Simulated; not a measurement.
Neutral tennessine inside a hard spherical wall (all orbitals vanish at R), configuration held at [Rn] 5f14 6d10 7s2 7p5 and not refilled when levels cross. Method: scalar-relativistic Kohn-Sham, PBEsol, spin-unpolarised, spherical densities, point nucleus; computed with a radial shooting solver on a logarithmic mesh with Libxc functionals. Eigenvalues in eV, with the zero of energy where the potential of the charges vanishes at infinity; a dash marks a level that is unbound or too diffuse for the functional's potential to be trusted. A positive occupied level is held by the wall or, in an anion where self-interaction has pushed it up, behind a barrier. The pressure on the wall is -dE/dV.

R (bohr)  E (hartree)  kinetic (hartree)    e(6p)    e(6d)    e(7s)   e(7p)  e(7d, empty)  e(6f, empty)  pressure (GPa)
free      -53172.8135          76167.446  -102.91  -31.070  -25.308  -6.176             -             -               0
20        -53172.8135          76167.450  -102.91  -31.070  -25.308  -6.176             -             -        < 0.0001
12        -53172.8135          76167.449  -102.91  -31.068  -25.306  -6.174         1.331         3.452        0.000374
10        -53172.8133          76167.450  -102.89  -31.050  -25.289  -6.160         1.785         4.598         0.00788
7         -53172.8001          76167.559  -102.41  -30.576  -24.851  -5.760         3.882         7.845           0.840
6         -53172.7634          76167.788  -101.57  -29.769  -24.123  -5.034         5.969         9.926            4.30
5         -53172.6225          76168.558  -99.557  -27.845  -22.422  -3.077        10.502        13.508            24.3
4         -53172.0276          76171.487  -94.694  -23.324  -18.368   2.629        21.868        20.799             171
3.5       -53171.1068          76175.831  -89.724  -18.799  -13.986   9.510        34.269        27.777             527
2         -53140.1677          76301.044  -28.003   46.451   76.120  147.04        224.22        122.38           46200
1.5       -53048.8653          76620.036   71.204   173.24   289.50  429.81        555.66        291.50          381000

Run times: 11 timed runs behind this took 0.31 to 0.51 s of wall time each (median 0.37 s), on one thread (processor not recorded).
